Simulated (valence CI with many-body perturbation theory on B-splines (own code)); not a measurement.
**Cm⁶³⁺: calculated level list**

Calculated by valence CI with perturbative core correlation (CI+MBPT): five valence electrons over a frozen Dirac-Fock core [Ar] 3d10, radial functions for each j: 9 s, 9 p, 8 d, 6 f, 3 g, 1 h, with the one-electron correlation potential Σ1 (screened to all orders), the two-electron term Σ2, the three-electron term Σ3, Breit, model QED; selected single and double excitations, second order for the rest, scaled by the run's own slope (own B-spline code, finite nucleus).

No measured spectrum was set against this ion. As an estimate, large intervals hold to a few tenths of a per cent, small ones and those within an open d or f shell to about a per cent. Among the levels kept, up to 630 cm⁻¹ of a level comes from second order outside the variational space, and about a tenth of that is noise between levels of different J, which matters for small intervals.

Levels 1 to 34 of 34, with energies above the lowest level, (4s^2 4p1/2^2 4p3/2) J=3/2. "Leading %" is the weight of the configuration and term that name the level; weights of strongly mixed levels are sums over their largest components and can fall short, so below about 35 % the name and the second component can differ from the true leading terms, or belong to a minority configuration. In the jj column 3d3/2^4 stands for four electrons in 3d with j = 3/2. Lifetimes count E1, E2, E3, M1 and M2 decay at the calculated energies, and are blank where another channel may lead or the interval is too uncertain; long ones can be off by a factor of two.

| No. | Configuration | Term | J | E (Ry) | Leading % | Second component | Leading jj | Lifetime |
| --- | --- | --- | --- | --- | --- | --- | --- | --- |
| 1 | 4s²4p³ | ²P° | 3/2 | 0.000 | 49 | 27 % 4s²4p³ ²D° | 4s^2 4p1/2^2 4p3/2 (100 %) |  |
| 2 | 4s²4p²4d | ²D | 3/2 | 17.298 | 42 | 33 % 4s²4p²4d ⁴F | 4s^2 4p1/2^2 4d3/2 (100 %) | 20.0 ps |
| 3 | 4s²4p²4d | ²D | 5/2 | 23.882 | 35 | 19 % 4s²4p²4d ⁴D | 4s^2 4p1/2^2 4d5/2 (99 %) | 1.15 ps |
| 4 | 4s²4p³ | ⁴S° | 3/2 | 28.083 | 55 | 44 % 4s²4p³ ²D° | 4s^2 4p1/2 4p3/2^2 (100 %) | 1.92 ns |
| 5 | 4s²4p³ | ²D° | 5/2 | 28.639 | 99 |  | 4s^2 4p1/2 4p3/2^2 (99 %) | 5.29 ns |
| 6 | 4s²4p³ | ²P° | 1/2 | 29.380 | 99 |  | 4s^2 4p1/2 4p3/2^2 (99 %) | 3.07 ns |
| 7 | 4s4p⁴ | ⁴P | 5/2 | 39.973 | 67 | 30 % 4s4p⁴ ²D | 4s 4p1/2^2 4p3/2^2 (97 %) | 938 fs |
| 8 | 4s4p⁴ | ²S | 1/2 | 41.615 | 61 | 24 % 4s4p⁴ ⁴P | 4s 4p1/2^2 4p3/2^2 (94 %) | 392 fs |
| 9 | 4s4p⁴ | ²P | 3/2 | 41.755 | 46 | 32 % 4s4p⁴ ²D | 4s 4p1/2^2 4p3/2^2 (89 %) | 211 fs |
| 10 | 4s²4p²4f | ²F° | 5/2 | 42.751 | 41 | 30 % 4s²4p²4f ⁴G° | 4s^2 4p1/2^2 4f5/2 (99 %) | 1.38 ps |
| 11 | 4s²4p²4f | ²F° | 7/2 | 44.770 | 37 | 17 % 4s²4p²4f ⁴F° | 4s^2 4p1/2^2 4f7/2 (99 %) | 2.35 ps |
| 12 | 4s²4p²4d | ⁴F | 5/2 | 45.255 | 46 | 45 % 4s²4p²4d ²F | 4s^2 4p1/2 4p3/2 4d3/2 (99 %) | 28.8 ps |
| 13 | 4s²4p²4d | ⁴F | 3/2 | 45.353 | 39 | 26 % 4s²4p²4d ⁴D | 4s^2 4p1/2 4p3/2 4d3/2 (98 %) | 1.98 ps |
| 14 | 4s²4p²4d | ⁴D | 1/2 | 45.355 | 80 | 15 % 4s²4p²4d ²P | 4s^2 4p1/2 4p3/2 4d3/2 (99 %) | 28.8 ps |
| 15 | 4s²4p²4d | ²G | 7/2 | 45.851 | 55 | 25 % 4s²4p²4d ²F | 4s^2 4p1/2 4p3/2 4d3/2 (99 %) | 139 ps |
| 16 | 4s²4p²4d | ²D | 5/2 | 47.431 | 38 | 24 % 4s²4p²4d ²F | 4s^2 4p1/2 4p3/2 4d3/2 (97 %) | 100 fs |
| 17 | 4s²4p²4d | ²D | 3/2 | 47.675 | 35 | 26 % 4s²4p²4d ²P | 4s^2 4p1/2 4p3/2 4d3/2 (91 %) | 70.3 fs |
| 18 | 4s²4p²4d | ²P | 1/2 | 47.755 | 39 | 33 % 4s²4p²4d ⁴P | 4s^2 4p1/2 4p3/2 4d3/2 (95 %) | 88.2 fs |
| 19 | 4s²4p²4d | ⁴D | 7/2 | 51.024 | 48 | 36 % 4s²4p²4d ⁴F | 4s^2 4p1/2 4p3/2 4d5/2 (100 %) | 383 ps |
| 20 | 4s²4p²4d | ²G | 9/2 | 51.669 | 64 | 35 % 4s²4p²4d ⁴F | 4s^2 4p1/2 4p3/2 4d5/2 (100 %) | 19.1 ns |
| 21 | 4s²4p²4d | ²P | 3/2 | 51.770 | 47 | 23 % 4s²4p²4d ⁴P | 4s^2 4p1/2 4p3/2 4d5/2 (98 %) | 1.54 ps |
| 22 | 4s²4p²4d | ²F | 5/2 | 51.976 | 38 | 26 % 4s²4p²4d ²D | 4s^2 4p1/2 4p3/2 4d5/2 (98 %) | 1.61 ps |
| 23 | 4s²4p²4d | ⁴P | 5/2 | 52.995 | 40 | 38 % 4s²4p²4d ²D | 4s^2 4p1/2 4p3/2 4d5/2 (97 %) | 472 fs |
| 24 | 4s²4p²4d | ²F | 7/2 | 53.156 | 65 | 17 % 4s²4p²4d ⁴F | 4s^2 4p1/2 4p3/2 4d5/2 (98 %) | 611 fs |
| 25 | 4s²4p²4d | ²D | 3/2 | 53.431 | 60 | 22 % 4s²4p²4d ²P | 4s^2 4p1/2 4p3/2 4d5/2 (99 %) | 900 fs |
| 26 | 4s²4p²4d | ²P | 1/2 | 53.578 | 55 | 37 % 4s²4p²4d ²S | 4s^2 4p1/2 4p3/2 4d5/2 (98 %) | 718 fs |
| 27 | 4s4p³4d | ⁴D° | 5/2 | 57.042 | 29 | 17 % 4s4p³4d ⁶D° | 4s 4p1/2^2 4p3/2 4d3/2 (98 %) | 8.94 ps |
| 28 | 4s4p³4d | ⁴D° | 3/2 | 57.106 | 28 | 21 % 4s4p³4d ⁶D° | 4s 4p1/2^2 4p3/2 4d3/2 (98 %) | 3.60 ps |
| 29 | 4s4p³4d | ⁴P° | 1/2 | 57.141 | 47 | 26 % 4s4p³4d ⁶D° | 4s 4p1/2^2 4p3/2 4d3/2 (98 %) | 11.0 ps |
| 30 | 4s²4p³ | ²P° | 3/2 | 57.559 | 50 | 28 % 4s²4p³ ²D° | 4s^2 4p3/2^3 (98 %) | 90.2 ps |
| 31 | 4s4p³4d | ²F° | 7/2 | 57.622 | 24 | 23 % 4s4p³4d ⁴F° | 4s 4p1/2^2 4p3/2 4d3/2 (96 %) | 8.72 ps |
| 32 | 4s4p³4d | ²D° | 3/2 | 58.613 | 33 | 13 % 4s4p³4d ⁴D° | 4s 4p1/2^2 4p3/2 4d3/2 (91 %) | 384 fs |
| 33 | 4s4p³4d | ²F° | 5/2 | 59.176 | 35 | 21 % 4s4p³4d ⁴G° | 4s 4p1/2^2 4p3/2 4d3/2 (95 %) | 189 fs |
| 34 | 4s4p³4d | ⁴D° | 1/2 | 59.227 | 45 | 29 % 4s4p³4d ²P° | 4s 4p1/2^2 4p3/2 4d3/2 (95 %) | 234 fs |

The ionisation energy to 4s²4p² ³P0 of the next ion comes out as 4319.5 eV (NIST: 4317 ± 19 eV (theoretical)). All 34 levels together are meant to be complete up to 59.927 Ry.

The calculation behind this needed 78 s (wall time) on one thread of Arm Neoverse V1. The host was shared, so the time is rough.
